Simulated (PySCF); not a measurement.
C3H5N2, SMILES [nH+]1cc[nH]c1, charge +1.

The structure is a stationary point at r2SCAN-D4/def2-SVP. The isomer is the one that the SMILES or the coordinates give; other isomers of the formula were not compared.

Two levels are set side by side: TDA-PBE/def2-SVPD (PySCF) and TDA-PBE0/def2-SVPD (PySCF). Vertical, same geometry. The lowest singlet is HOMO→LUMO 87 % with PBE and HOMO→LUMO 91 % with the other functional; states are paired by order. Differences are taken from unrounded values.

| quantity | TDA-PBE0 | TDA-PBE | TDA-PBE minus TDA-PBE0 |
|---|---|---|---|
| lowest singlet excitation (eV) | 6.68 | 6.44 | -0.24 |
| lowest triplet excitation (TDA) (eV) | 4.49 | 4.43 | -0.06 |
| first bright state (f over 0.05) (eV) | 6.68 | 6.44 | -0.24 |
| its oscillator strength | 0.20 | 0.16 | -0.04 |

A lower first singlet is the usual sign of a functional without exact exchange. Differences between two approximate levels are no errors against the true value.

Rough cost on one machine, each run with all the roots and properties that it gave: TDA-PBE0 against TDA-PBE about 2 times.
